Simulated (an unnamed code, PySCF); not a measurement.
This unnamed-code input computes a SVWN5/def2-TZVPD energy:

Unnamed-code input:
```yaml
crystal:
  periodic: [false, false, false]
  atoms:
    - {symbol: C, position_ang: [1.57040445, -0.04344652, -0.03036290]}
    - {symbol: C, position_ang: [0.10254150, 0.01244007, 0.02963912]}
    - {symbol: C, position_ang: [-0.99963939, 0.60743053, 0.41802307]}
    - {symbol: C, position_ang: [-1.14161655, -0.63894360, -0.32741303]}
    - {symbol: H, position_ang: [1.92022337, -0.98806657, 0.39556240]}
    - {symbol: H, position_ang: [1.90552433, -0.02517291, -1.07068165]}
    - {symbol: H, position_ang: [2.03366708, 0.78345207, 0.50775717]}
    - {symbol: H, position_ang: [-1.47187100, 1.42186046, 0.93870261]}
    - {symbol: H, position_ang: [-1.57768374, -0.81695595, -1.31065798]}
basis:
  gaussian:
    orbitals: def2-TZVPD
hamiltonian:
  xc: {name: SVWN5}
magnetization: {spin_polarized: true, initial_magnetization: 1}
output: {forces: true}
```

### Question
Write the same calculation for PySCF and say what it gives.

### Answer

```python
from pyscf import gto, scf, dft

mol = gto.M(
    atom='''
    C     1.57040445   -0.04344652   -0.03036290
    C     0.10254150    0.01244007    0.02963912
    C    -0.99963939    0.60743053    0.41802307
    C    -1.14161655   -0.63894360   -0.32741303
    H     1.92022337   -0.98806657    0.39556240
    H     1.90552433   -0.02517291   -1.07068165
    H     2.03366708    0.78345207    0.50775717
    H    -1.47187100    1.42186046    0.93870261
    H    -1.57768374   -0.81695595   -1.31065798
    ''',
    basis='def2-tzvpd',
    charge=0,
    spin=1,
    verbose=4,
)

mf = dft.UKS(mol, xc='svwn').density_fit(auxbasis='def2-universal-jkfit')
mf.grids.level = 3
mf.conv_tol = 1e-9
mf.max_cycle = 100
mf.max_memory = 1500
mf.kernel()
if not mf.converged:
    mf = mf.newton()
    mf.kernel(mf.make_rdm1())
for _ in range(2):
    mo, _, stable, _ = mf.stability(return_status=True)
    if stable:
        break
    mf.kernel(mf.make_rdm1(mo, mf.mo_occ))
mf.analyze()
```
It gives -153.87516 Eh, and the unnamed code -153.87508 Eh, a difference of 0.09 mEh, from the treatment of integrals and grids.
